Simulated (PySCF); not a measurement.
GeO₃, SMILES [O]=[Ge]1[O][O]1. Atoms are numbered in the order given.

```xyz
4

Ge     0.0000     0.0000     0.2181
O      0.0000     0.0000     1.8573
O      0.0000     0.8277    -1.3649
O      0.0000    -0.8277    -1.3649
```

Coordinates come from a PBE-D3(BJ)/def2-SVP optimisation.

The numbers are results of ωB97X/def2-TZVPD (PySCF), not measurements.

ESP charges are fitted to the potential on shells at 1.4 to 2.0 van der Waals radii. Atomic charges (e):

| atom | IAO | ESP fit | meta-Löwdin |
|---|---|---|---|
| Ge1 | 1.56 | 1.05 | 1.49 |
| O2 | -0.70 | -0.53 | -0.67 |
| O3 | -0.43 | -0.26 | -0.41 |
| O4 | -0.43 | -0.26 | -0.41 |
